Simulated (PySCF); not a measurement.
Predicted microwave data (CAM-B3LYP/def2-SVPD in PySCF (dipole) on a GFN2-xTB geometry, gas phase) for one isomer of C4H6F4Si:

* Rotational constants: A = 2191, B = 656.0, C = 608.5 MHz
* Dipole components: |μa| = 1.43 D, |μb| = 1.22 D, |μc| = 0.61 D
* Inertial defect: -170.55 u·Å²
* κ: -0.94

Problem. Which structure is it? (One computed conformer of each.)
A. `[F:1]/[CH:2]=[CH:3]\[CH2:4][Si@@H:5]([F:6])[CH:7]([F:8])[F:9]` with C2–C3–C4–Si5 90°, C3–C4–Si5–F6 54°, C4–Si5–C7–F8 108°
B. `[CH3:1][SiH2:2]/[C:3]([F:4])=[CH:5]/[C:6]([F:7])([F:8])[F:9]` with C1–Si2–C3–F4 64°

Solution. A. It is F/C=C\C[Si@@H](F)C(F)F, a near-prolate asymmetric top, point group C1. The candidates at the same level (rigid rotor, commonest isotopes):

```csv
SMILES,A (MHz),B (MHz),C (MHz),μa (D),μb (D),μc (D),Δ (u·Å²),point group,rotor
C[SiH2]/C(F)=C/C(F)(F)F,2905,637.2,619.4,3.74,1.70,0.28,-151.06,C1,near-prolate asymmetric top
F/C=C\C[Si@@H](F)C(F)F,2191,656.0,608.5,1.43,1.22,0.61,-170.55,C1,near-prolate asymmetric top
```

`C[SiH2]/C(F)=C/C(F)(F)F` has A 33 % too high. No structure here is proved a minimum.

Of two timed runs behind this (TDDFT CAM-B3LYP/def2-SVPD; inputs of 15 atoms), the shorter needed 78 s of wall time and the longer 1.7 min, on one thread of Arm Neoverse V1 or Arm Neoverse V2. The hosts were shared with other jobs, which can slow a run.
